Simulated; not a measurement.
The numbers below are computed, except where a source is named.
The einsteinium ion Es3+, configuration [Rn] 5f10 (the NIST ground configuration). Code: a radial shooting solver on a logarithmic mesh with Libxc functionals. Model: non-relativistic Kohn-Sham, BLYP, spin-polarised, spherical densities, point nucleus; open shells are filled with parallel spins first (spin-orbit coupling, left out, can overturn this in heavy ions); relativity is left out, which matters for an element this heavy.

Local quantities along the radius. ELF = 1/(1 + alpha^2) is the electron localisation function; alpha = (tau - tau_W)/tau_unif compares the Pauli kinetic energy density with that of the uniform gas (summed over spins); 4 pi r^2 rho is in e/bohr; -r V(r) is the screened charge that the Kohn-Sham potential of spin up presents (atomic units); r v_xc is r times the local exchange-correlation potential of spin up (hartree bohr).

r (bohr),ELF,alpha,4 pi r^2 rho,-r V(r),r v_xc
0.0005876,0.999,0.02391,2.712,98.66,-0.08810
0.00079,0.999,0.02524,4.709,98.53,-0.1043
0.001062,0.999,0.02713,8.065,98.35,-0.1255
0.001428,0.999,0.02991,13.56,98.11,-0.1526
0.001905,0.999,0.03397,21.95,97.80,-0.1860
0.002561,0.998,0.04049,34.86,97.38,-0.2283
0.003443,0.997,0.05131,52.95,96.81,-0.2792
0.004629,0.995,0.07052,75.83,96.05,-0.3375
0.006173,0.989,0.1065,99.85,95.08,-0.3982
0.0083,0.967,0.1852,120.2,93.79,-0.4587
0.01116,0.879,0.3712,128.9,92.12,-0.5089
0.015,0.613,0.7951,124.7,89.99,-0.5433
0.02017,0.355,1.349,120.4,87.29,-0.5729
0.0269,0.402,1.219,135.7,84.07,-0.6525
0.03617,0.640,0.7497,170.2,80.05,-0.8062
0.04863,0.687,0.6753,186.6,75.17,-0.9148
0.06538,0.465,1.072,168.0,69.40,-0.9475
0.0872,0.426,1.161,165.9,63.01,-1.030
0.1172,0.652,0.7301,184.7,55.77,-1.224
0.1576,0.512,0.9755,151.6,47.94,-1.238
0.2119,0.381,1.276,127.5,39.85,-1.264
0.2827,0.698,0.6576,140.2,32.24,-1.510
0.38,0.540,0.9221,86.55,25.07,-1.382
0.5109,0.287,1.577,48.27,18.82,-1.217
0.6869,0.695,0.6630,49.45,13.60,-1.493
0.9162,0.512,0.9760,30.70,9.490,-1.398
1.232,0.381,1.274,15.83,6.648,-1.250
1.656,0.599,0.8190,8.837,4.960,-1.142
2.227,0.540,0.9238,3.009,4.034,-0.8684
2.97,0.164,2.256,0.4915,3.629,-0.6112
3.993,0.007,12.26,0.02826,3.434,-0.4338
5.368,0.000,175.7,0.0004132,3.172,-0.1719

On this mesh the ELF has minima near r = 0.023, 0.076, 0.18, 0.44, 1.1 bohr, which separate the shells, and maxima near 0.042 (0.70), 0.12 (0.65), 0.33 (0.70), 0.69 (0.69), 1.9 (0.62).

The run behind this took 0.33 s of wall time on one thread (processor not recorded).
